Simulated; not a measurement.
Reactions of `[CH3][Y]([CH3])[NH2]`.

Program: an electronic-structure code. Geometries: PBE0-D4/def2-TZVP. ΔE: electronic, gas phase. CCSD(T)/CBS is the MP2 limit (def2-TZVPP, def2-QZVPP) plus CCSD(T) − MP2 in def2-TZVPP, frozen cores. This one scheme is used for every species. Functionals use def2-TZVPP. B3LYP here is the variant with VWN-RPA as its local correlation; programs differ in this. Elements past krypton have def2 core potentials. For Y outer-core shells are correlated without core-valence functions, which leaves a few kJ/mol of doubt a bond. One conformer a species, not always the lowest.

| reaction | B3LYP-D4 (kJ/mol) | PBE-D4 (kJ/mol) | CCSD(T)/CBS(def2) (kJ/mol) |
| --- | --- | --- | --- |
| `[CH3][Y]([CH3])[NH2]` + HCl → `[CH3][Y]([CH3])[Cl]` + NH₃ | -137 | -132 | -138 |
| `[CH3][Y]([CH3])[NH2]` + H–F → `[CH3][Y]([NH2])[F]` + CH₄ | -273 | -265 | -262 |
| `[CH3][Y]([CH3])[NH2]` + CH₄ → `[CH3][Y]([CH3])[CH3]` + NH₃ | 130 | 123 | 129 |
| `[CH3][Y]([CH3])[NH2]` + NH₃ → `[CH3][Y]([NH2])[NH2]` + CH₄ | -132 | -126 | -128 |
| `[CH3][Y]([CH3])[NH2]` + H₂O → `[CH3][Y]([CH3])[OH]` + NH₃ | -80 | -77 | -77 |
| `[CH3][Y]([CH3])[NH2]` + H–F → `[CH3][Y]([CH3])[F]` + NH₃ | -141 | -140 | -131 |

Largest T1 diagnostic: 0.013, for `[CH3][Y]([CH3])[F]`.

Wall times of runs on species here (2 to 13 atoms): CCSD(T)/def2-QZVPP single point (5 runs), 0.75 to 10 s each on 2 threads; PBE0-D4/def2-TZVP vibrational analysis (12 runs), 0.8 s to 2.2 min each on 2 to 4 threads. They ran on various AMD EPYC, Arm Neoverse and Intel Xeon processors (where recorded). Some hosts were shared with other jobs. The program was a development build.
